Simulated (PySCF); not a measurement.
Work out the structure from these simulated measurements.

Formula: C7H14OS.

| Item | Value |
| --- | --- |
| 13C NMR | chemical shifts (computed TMS as zero) by class: 229.3 (1 C), 86.3 (1 C), 35.8 (1 C), 33.8 (1 C), 28.1 (3 C) ppm [GIAO PBE0/pcSseg-1] |
| Dipole | 2.58 D [PBE0/pcSseg-1] |
| 1H NMR | chemical shifts (computed TMS as zero) by class: 4.10 (2 H), 2.80 (3 H), 1.06 (9 H) ppm [GIAO PBE0/pcSseg-1] |
| NMR, other nuclei | isotropic shieldings of nuclei other than C and H, by class: 45 (1 O), 53 (1 S) ppm [GIAO PBE0/pcSseg-1] |
| Rotational structure | rotational constants A, B, C: 2.456, 0.725, 0.642 GHz [GFN2-xTB] |

The electronic properties come from PySCF, for the isolated species, density fitting. Levels stand in brackets. One conformer (not necessarily the lowest) at the GFN2-xTB geometry, without solvent, vibrations or thermal averaging. NMR classes are plain means over equivalent atoms (diastereotopic ones count apart unless rotation or inversion swaps them), as if these changed places fast.

Question: Propose a structure and show how it fits.

Answer: Numbering: `[CH3:1][C:2](=[S:3])[O:4][CH2:5][C:6]([CH3:7])([CH3:8])[CH3:9]`. Its formula, C7H14OS, gives 1 degree of unsaturation: 0 rings and 1 π bond in the structure found. 7 carbons fall into 5 classes; from least to most shielded: thiocarbonyl carbon [C2] (229.3 ppm), sp3 carbon bound to oxygen [C5] (86.3 ppm), methyl carbon [C1] (35.8 ppm), quaternary sp3 carbon [C6] (33.8 ppm), methyl carbon [C7/C8/C9] (28.1 ppm, 3 C). Hydrogen classes from least to most shielded: 2 H on an sp3 carbon bound to oxygen, C5 (4.10 ppm), 3 H on a methyl carbon, C1 (2.80 ppm), 9 H on 3 methyl carbons, C7/C8/C9 (1.06 ppm, a mean of values up to 0.8 ppm apart in this geometry). The other shieldings belong to: 45 ppm, oxygen bonded to 2 C [O4]; 53 ppm, thiocarbonyl sulfur [S3]. By its constants the optimised geometry is an asymmetric top. Structure: `CC(=S)OCC(C)(C)C`. Computed isomers that give other values at the same levels: `C[C@@H](C1CCC1)[S@@](C)=O` (13C chemical shifts (computed TMS as zero) by class: 70.0 (1 C), 44.7 (1 C), 32.3 (1 C), 28.0 (1 C), 27.3 (1 C), 18.8 (1 C), 15.8 (1 C) ppm); `C=C[C@@H](C)CC[S@](C)=O` (13C chemical shifts (computed TMS as zero) by class: 153.2 (1 C), 122.9 (1 C), 61.7 (1 C), 46.1 (1 C), 41.2 (1 C), 30.9 (1 C), 23.7 (1 C) ppm); `C[C@@H]1CCC[S@@](=O)CC1` (13C chemical shifts (computed TMS as zero) by class: 70.0 (1 C), 64.7 (1 C), 38.6 (1 C), 37.9 (1 C), 35.3 (1 C), 27.4 (1 C), 25.0 (1 C) ppm). The assignments are read from this structure; whether some other isomer fits the data as well wasn't checked.

Shape of the structure used: `[CH3:1][C:2](=[S:3])[O:4][CH2:5][C:6]([CH3:7])([CH3:8])[CH3:9]`: C1–C2–O4–C5 179°, C2–O4–C5–C6 180°, O4–C5–C6–C7 180°.

Time and hardware: 4 timed runs behind this (PBE0/pcSseg-1 NMR shielding; inputs of 23 atoms) took 46 s to 2.2 min of wall time each, on one thread of Intel Xeon at 2.7 GHz (where recorded). Some hosts were shared with other jobs.
